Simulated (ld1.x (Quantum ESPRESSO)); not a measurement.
## Pseudopotential generation for Fr (Z = 87): RRKJ, PBE, fully relativistic.

ld1.x (Quantum ESPRESSO) 7.5 input, shortened:

```
&input
   title='Fr', zed=87., rel=2, dft='PBE', iswitch=3,
   config='[Rn] 6d-2 7s1 7p0', rel_dist='average'
 /
 &inputp
   pseudotype=2, tm=.false., lloc=0,
   nlcc=.false.
 /
3
7P  2  1   0.00   0.00  4.20  4.20  0.0
6D  3  2  -2.00   0.40  3.85  3.85  0.0
7S  1  0   1.00   0.00  3.25  3.25  0.0
 &test
   configts(1)='7s1 7p0'
 /
```

Open shells are filled in proportion to 2j + 1 (rel_dist='average').

All-electron outer shells of the reference configuration (PBE, scalar-relativistic, ld1.x):

```tsv
shell	level (eV)	outermost node (bohr)	outermost maximum (bohr)
6p	-12.21	1.01	1.93
7s	-2.17	2.12	4.58
7p	-0.61	2.81	7.00
```

Is a potential produced?

No. ld1.x (Quantum ESPRESSO) 7.5 stopped with "compute_chi: n is too large": the Bessel-function wave could not be built (negative determinant in compute_phi), and the routine for χ then failed on it.

Time and hardware: the calculation behind this lasted 0.18 s of wall time on one thread (processor not recorded).
